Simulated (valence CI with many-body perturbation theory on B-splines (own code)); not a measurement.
# Energy levels of Fl107+

Computed by relativistic CI+MBPT: five valence electrons over a frozen Dirac-Fock core [He], radial functions for each j: 11 s, 11 p, 10 d, 8 f, 5 g, 2 h, with the one-electron correlation potential Σ1, the two-electron term Σ2, the three-electron term Σ3, Breit, model QED; selected CI, second order for the rest, scaled by the run's own slope (own B-spline code, finite nucleus).

The last digits are not significant, and no measured levels were compared; by estimate large intervals hold to a few tenths of a per cent, small ones and those within an open d or f shell to about a per cent. Among the levels kept, up to 5100 cm⁻¹ of a level comes from second order outside the variational space, and about a tenth of that is noise between levels of different J, which matters for small intervals. The start configuration was taken from a lighter ion of the sequence.

Levels 46 to 90 of 109, with energies above the lowest level, (2s^2 2p1/2^2 2p3/2) J=3/2. "Leading %" is the weight of the configuration and term that name the level; weights of strongly mixed levels are sums over their largest components and can fall short. In the jj column 3d3/2^4 stands for four electrons in 3d with j = 3/2.

| No. | Configuration | Term | J | E (× 10³ cm⁻¹) | Leading % | Second component | Leading jj |
| --- | --- | --- | --- | --- | --- | --- | --- |
| 46 | 2s²2p²5d | ²D | 5/2 | 287770 | 38 | 17 % 2s²2p²5d ⁴D | 2s^2 2p1/2^2 5d5/2 (100 %) |
| 47 | 2s²2p²5f | ²F° | 5/2 | 287860 | 43 | 29 % 2s²2p²5f ⁴G° | 2s^2 2p1/2^2 5f5/2 (100 %) |
| 48 | 2s²2p²3p | ⁴D° | 5/2 | 288030 | 49 | 37 % 2s²2p²3p ⁴P° | 2s^2 2p1/2 2p3/2 3p3/2 (100 %) |
| 49 | 2s²2p²3p | ²F° | 7/2 | 288060 | 66 | 34 % 2s²2p²3p ⁴D° | 2s^2 2p1/2 2p3/2 3p3/2 (100 %) |
| 50 | 2s²2p²3p | ²P° | 1/2 | 288070 | 38 | 29 % 2s²2p²3p ⁴P° | 2s^2 2p1/2 2p3/2 3p3/2 (100 %) |
| 51 | 2s²2p²3p | ²D° | 3/2 | 288070 | 51 | 22 % 2s²2p²3p ²P° | 2s^2 2p1/2 2p3/2 3p3/2 (100 %) |
| 52 | 2s²2p²5f | ²F° | 7/2 | 288430 | 39 | 17 % 2s²2p²5f ²G° | 2s^2 2p1/2^2 5f7/2 (100 %) |
| 53 | 2s²2p²5g | ²G | 7/2 | 288430 | 42 | 27 % 2s²2p²5g ⁴H | 2s^2 2p1/2^2 5g7/2 (100 %) |
| 54 | 2s²2p²3p | ⁴S° | 3/2 | 288510 | 36 | 19 % 2s²2p²3p ²D° | 2s^2 2p1/2 2p3/2 3p3/2 (100 %) |
| 55 | 2s²2p²3p | ²D° | 5/2 | 288530 | 68 | 14 % 2s²2p²3p ²F° | 2s^2 2p1/2 2p3/2 3p3/2 (100 %) |
| 56 | 2s²2p²5g | ²G | 9/2 | 288760 | 39 | 17 % 2s²2p²5g ⁴F | 2s^2 2p1/2^2 5g9/2 (100 %) |
| 57 | 2s²2p²3p | ²P° | 1/2 | 288950 | 88 | 9 % 2s²2p²3p ⁴D° | 2s^2 2p1/2 2p3/2 3p3/2 (100 %) |
| 58 | 2s²2p²3d | ⁴F | 5/2 | 289440 | 45 | 44 % 2s²2p²3d ²F | 2s^2 2p1/2 2p3/2 3d3/2 (100 %) |
| 59 | 2s²2p²3d | ⁴F | 3/2 | 289490 | 43 | 26 % 2s²2p²3d ²P | 2s^2 2p1/2 2p3/2 3d3/2 (100 %) |
| 60 | 2s²2p²3d | ²G | 7/2 | 289530 | 59 | 25 % 2s²2p²3d ²F | 2s^2 2p1/2 2p3/2 3d3/2 (100 %) |
| 61 | 2s²2p²3d | ⁴D | 1/2 | 289630 | 71 | 17 % 2s²2p²3d ²P | 2s^2 2p1/2 2p3/2 3d3/2 (100 %) |
| 62 | 2s²2p²3d | ²D | 5/2 | 289700 | 39 | 24 % 2s²2p²3d ²F | 2s^2 2p1/2 2p3/2 3d3/2 (99 %) |
| 63 | 2s²2p²3d | ²D | 3/2 | 289740 | 48 | 20 % 2s²2p²3d ²P | 2s^2 2p1/2 2p3/2 3d3/2 (100 %) |
| 64 | 2s²2p²3d | ²P | 1/2 | 289910 | 40 | 26 % 2s²2p²3d ²S | 2s^2 2p1/2 2p3/2 3d3/2 (100 %) |
| 65 | 2s2p³3p | ⁴D | 7/2 | 292320 | 51 | 23 % 2s2p³3p ⁶P | 2s 2p1/2^2 2p3/2 3p3/2 (100 %) |
| 66 | 2s2p³3p | ²P | 3/2 | 292520 | 33 | 27 % 2s2p³3p ⁴P | 2s 2p1/2^2 2p3/2 3p3/2 (100 %) |
| 67 | 2s2p³3p | ⁴P | 5/2 | 292780 | 39 | 20 % 2s2p³3p ²D | 2s 2p1/2^2 2p3/2 3p3/2 (100 %) |
| 68 | 2s2p³3p | ²P | 1/2 | 292900 | 42 | 21 % 2s2p³3p ²S | 2s 2p1/2^2 2p3/2 3p3/2 (100 %) |
| 69 | 2s2p³3d | ⁴D° | 5/2 | 293740 | 29 | 15 % 2s2p³3d ⁶D° | 2s 2p1/2^2 2p3/2 3d3/2 (100 %) |
| 70 | 2s2p³3d | ²F° | 7/2 | 293810 | 30 | 21 % 2s2p³3d ⁴F° | 2s 2p1/2^2 2p3/2 3d3/2 (100 %) |
| 71 | 2s2p³3p | ²D | 5/2 | 293850 | 35 | 22 % 2s2p³3p ⁴P | 2s 2p1/2^2 2p3/2 3p3/2 (100 %) |
| 72 | 2s2p³3d | ⁴D° | 3/2 | 293860 | 30 | 20 % 2s2p³3d ⁴P° | 2s 2p1/2^2 2p3/2 3d3/2 (100 %) |
| 73 | 2s2p³3d | ⁴P° | 1/2 | 294000 | 46 | 22 % 2s2p³3d ⁶D° | 2s 2p1/2^2 2p3/2 3d3/2 (100 %) |
| 74 | 2s2p³3p | ²P | 3/2 | 294130 | 39 | 23 % 2s2p³3p ²D | 2s 2p1/2^2 2p3/2 3p3/2 (99 %) |
| 75 | 2s2p³3p | ⁴P | 1/2 | 294190 | 36 | 27 % 2s2p³3p ²P | 2s 2p1/2^2 2p3/2 3p3/2 (99 %) |
| 76 | 2s²2p²3d | ⁴D | 7/2 | 295030 | 48 | 36 % 2s²2p²3d ⁴F | 2s^2 2p1/2 2p3/2 3d5/2 (100 %) |
| 77 | 2s²2p²3d | ²G | 9/2 | 295090 | 66 | 34 % 2s²2p²3d ⁴F | 2s^2 2p1/2 2p3/2 3d5/2 (100 %) |
| 78 | 2s2p³3d | ²D° | 3/2 | 295170 | 41 | 17 % 2s2p³3d ⁴D° | 2s 2p1/2^2 2p3/2 3d3/2 (100 %) |
| 79 | 2s2p³3d | ²F° | 5/2 | 295190 | 38 | 20 % 2s2p³3d ⁴G° | 2s 2p1/2^2 2p3/2 3d3/2 (100 %) |
| 80 | 2s²2p²3d | ²P | 3/2 | 295240 | 48 | 22 % 2s²2p²3d ⁴P | 2s^2 2p1/2 2p3/2 3d5/2 (99 %) |
| 81 | 2s²2p²3d | ²F | 5/2 | 295240 | 41 | 33 % 2s²2p²3d ²D | 2s^2 2p1/2 2p3/2 3d5/2 (100 %) |
| 82 | 2s2p³3d | ²P° | 1/2 | 295350 | 44 | 43 % 2s2p³3d ⁴D° | 2s 2p1/2^2 2p3/2 3d3/2 (100 %) |
| 83 | 2s²2p²3d | ⁴P | 5/2 | 295400 | 44 | 35 % 2s²2p²3d ²D | 2s^2 2p1/2 2p3/2 3d5/2 (100 %) |
| 84 | 2s²2p²3d | ²F | 7/2 | 295420 | 72 | 17 % 2s²2p²3d ⁴F | 2s^2 2p1/2 2p3/2 3d5/2 (100 %) |
| 85 | 2s²2p²3d | ²D | 3/2 | 295640 | 59 | 24 % 2s²2p²3d ²P | 2s^2 2p1/2 2p3/2 3d5/2 (100 %) |
| 86 | 2s²2p²3d | ²P | 1/2 | 295670 | 54 | 39 % 2s²2p²3d ²S | 2s^2 2p1/2 2p3/2 3d5/2 (99 %) |
| 87 | 2s2p³3d | ⁴F° | 9/2 | 299230 | 52 | 23 % 2s2p³3d ⁶D° | 2s 2p1/2^2 2p3/2 3d5/2 (100 %) |
| 88 | 2s²2p²6s | ⁴P | 1/2 | 299450 | 45 | 33 % 2s²2p²6s ²S | 2s^2 2p1/2^2 6s (100 %) |
| 89 | 2s2p³3d | ²D° | 5/2 | 299560 | 29 | 16 % 2s2p³3d ⁴P° | 2s 2p1/2^2 2p3/2 3d5/2 (100 %) |
| 90 | 2s2p³3d | ⁴D° | 7/2 | 299600 | 42 | 26 % 2s2p³3d ²F° | 2s 2p1/2^2 2p3/2 3d5/2 (100 %) |

Time and hardware: a run of the calculation behind this took 74 s on one thread of Arm Neoverse V1. The host was shared, so the time is rough.
